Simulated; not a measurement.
Consider the germylene formation by 1,1-elimination: `[CH3][GeH]([OH])[BH]O` → `BO` + `[CH3][Ge][OH]`.

Isolated molecules relaxed with PBE0-D4/def2-TZVP; ΔE leaves out vibrations. CBS: MP2 limit from def2 TZ/QZ plus the TZ coupled-cluster correction, frozen cores. This one scheme is used for every species. Functionals use def2-TZVPP. B3LYP here is the variant with VWN-RPA as its local correlation; programs differ in this. For Ge outer-core shells are correlated without core-valence functions, which leaves a few kJ/mol of doubt a bond. Scalar relativity is left out up to krypton. One conformer a species, not always the lowest.

CCSD(T)/CBS gives +0.80 eV.

Problem. Another level gave +0.83 eV. Which?
A. ωB97M-V/def2-TZVPP
B. CCSD(T)/def2-TZVPP
C. B3LYP-D4/def2-TZVPP
D. PBE0/def2-TZVPP

Solution. D. PBE0 0.83, CCSD(T)/def2-TZVPP 0.89, ωB97M-V 0.70, B3LYP-D4 0.61 eV.

Largest T1 diagnostic among the species: 0.014.

From PBE to PBE0 (25 % exact exchange), in def2-TZVPP and without D4, ΔE moves by +0.15 eV. The D4 term adds +0.12 eV with B3LYP and +0.07 eV with PBE0; it sums over pairs of atoms, weighted by their polarisabilities, and B3LYP, whose exchange is more repulsive, gets the larger term. In def2-TZVPP, CCSD(T) changes the Hartree–Fock value by +0.28 eV (the triples alone add +0.02 eV) and MP2 changes it by +0.34 eV.

CCSD(T)/CBS has its own doubt, a few kJ/mol and more with outer-core shells, so smaller differences from it don't rank the levels.

Wall-clock times of runs on species here (5 to 12 atoms): CCSD(T)/def2-TZVPP single point (3 runs), 2.4 s to 5.4 min each on 2 to 4 threads, plus one NVIDIA H100 GPU for one of the runs; PBE0-D4/def2-TZVP vibrational analysis (2 runs), 13 s to 2.5 min each on 2 threads. The processor was Arm Neoverse V2 (where recorded). Some hosts and some GPUs were shared, so the times are rough. The program was a development build.
